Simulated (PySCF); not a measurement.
Substituent effects on chemical shifts

Parent skeleton `[SiH3:1][SiH2:2][SiH2:3][SiH3:4]`; one hydrogen on atom 2 is replaced by X. Hydrogens on one atom are averaged.

- shieldings: GIAO PBE0/pcSseg-1
- structure optimised with GFN2-xTB
- run in PySCF 2.14.0 with density-fitted response routines
- gas phase, a single conformation, equivalent nuclei averaged, relativity neglected

Referencing at the same level of theory: 29Si and 1H vs TMS.

Parent (X = H): Si1 -117.1, Si2 -127.6, Si3 -127.6, Si4 -117.1, H(Si1) 3.50, H(Si2) 3.51, H(Si3) 3.51, H(Si4) 3.50 ppm. Effects are Δδ = δ(X) − δ(H), positive for deshielding.

Task: Give Δδ (ppm) for X = COCF3, OCOCH3, CH2OCH3, OCH3, cBu, NHCH3, NMe2, SCH3.

Result: 
```tsv
X	SMILES	Si1	Si2	Si3	Si4	H(Si1)	H(Si2)	H(Si3)	H(Si4)
COCF3	O=C([Si@H]([SiH3])[SiH2][SiH3])C(F)(F)F	+12.4	+40.7	+9.2	+6.8	+0.21	+1.23	+0.05	+0.34
OCOCH3	CC(=O)O[Si@H]([SiH3])[SiH2][SiH3]	+6.4	+119.2	+7.2	+9.1	+0.09	+1.92	+0.17	+0.07
CH2OCH3	COC[Si@@H]([SiH3])[SiH2][SiH3]	+4.9	+47.3	+1.6	+6.9	+0.05	+0.55	-0.04	-0.03
OCH3	CO[Si@@H]([SiH3])[SiH2][SiH3]	-11.7	+122.4	+4.1	+1.8	-0.02	+2.31	-0.17	+0.08
cBu	[SiH3][SiH2][Si@H]([SiH3])C1CCC1	+0.6	+60.0	-9.0	+6.4	-0.07	+0.53	-0.10	+0.16
NHCH3	CN[Si@H]([SiH3])[SiH2][SiH3]	-0.6	+80.1	-5.1	-7.0	-0.10	+1.94	+0.09	-0.13
NMe2	CN(C)[Si@H]([SiH3])[SiH2][SiH3]	-13.5	+100.3	+0.5	+1.5	-0.11	+1.85	-0.13	+0.05
SCH3	CS[Si@@H]([SiH3])[SiH2][SiH3]	+7.2	+79.5	-4.4	+3.3	+0.17	+1.29	-0.09	+0.12
```

Task: Which position responds most, and to which substituents?

Result: Si2: from +40.7 ppm with COCF3 to +122.4 ppm with OCH3.

Run times: 9 timed runs behind this (PBE0/pcSseg-1 NMR shielding; inputs of 14 to 24 atoms) took 11 s to 1.9 min of wall time each (median 79 s), on one thread of Arm Neoverse N1 or Arm Neoverse V1 (where recorded). Some hosts were shared, so the times are rough.
